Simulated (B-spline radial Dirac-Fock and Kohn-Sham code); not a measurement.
**Electron momentum distribution of Lr³⁴⁺: Compton profiles**

System: Lr³⁴⁺, configuration [Xe] 4f14 5d1.

The computed values come from a B-spline atomic structure program: the impulse approximation on relativistic Hartree-Fock (Dirac-Fock) wave functions, averaged over the configuration. pz is in atomic units of momentum; subshell profiles are per electron, for a selection of subshells; open shells are spread over both j values by their weights.

| pz | J total | J 4p1/2 | J 5s1/2 | J 5p1/2 | J 5d5/2 |
| --- | --- | --- | --- | --- | --- |
| 0 | 3.337 | 0.0587 | 0.165 | 0.108 | 0.0942 |
| 0.4 | 3.326 | 0.0587 | 0.161 | 0.108 | 0.0942 |
| 0.57 | 3.315 | 0.0587 | 0.157 | 0.108 | 0.0942 |
| 0.81 | 3.293 | 0.0587 | 0.149 | 0.108 | 0.0942 |
| 1.1 | 3.255 | 0.0586 | 0.136 | 0.107 | 0.0941 |
| 1.6 | 3.161 | 0.0585 | 0.109 | 0.104 | 0.0937 |
| 2.3 | 2.970 | 0.0578 | 0.0714 | 0.0935 | 0.0908 |
| 3.3 | 2.632 | 0.0554 | 0.0355 | 0.0674 | 0.0776 |
| 4.6 | 2.230 | 0.0490 | 0.0232 | 0.0322 | 0.0463 |
| 6.6 | 1.815 | 0.0336 | 0.0200 | 0.0120 | 0.0124 |
| 9.3 | 1.318 | 0.0143 | 0.00640 | 0.0102 | 0.00761 |
| 13 | 0.7992 | 0.00488 | 0.00334 | 0.00295 | 0.00377 |
| 19 | 0.4075 | 0.00402 | 0.00125 | 0.00126 | 0.000675 |
| 26 | 0.2112 | 0.00160 | 0.000330 | 0.000625 | 0.000582 |
| 37 | 0.09195 | 0.000282 | 0.000232 | 9.36e-05 | 0.000222 |
| 53 | 0.03596 | 0.000230 | 3.70e-05 | 6.95e-05 | 3.37e-05 |
| 75 | 0.01403 | 0.000114 | 9.70e-06 | 3.54e-05 | 3.15e-06 |

J(0) = 3.337. The 5p3/2 subshell gives the largest part, 14 %.

Mean momentum ⟨p⟩ by subshell (a.u.): 1s1/2 142, 2s1/2 50.0, 2p1/2 64.2, 2p3/2 47.3, 3s1/2 24.2, 3p1/2 28.7, 3p3/2 23.7, 3d3/2 28.4, 3d5/2 27.0, 4s1/2 13.1, 4p1/2 14.8, 4p3/2 12.8, 4d3/2 14.5, 4d5/2 14.0, 4f5/2 15.6, 4f7/2 15.3, 5s1/2 7.58, 5p1/2 8.26, 5p3/2 7.46, 5d3/2 8.10, 5d5/2 7.89.
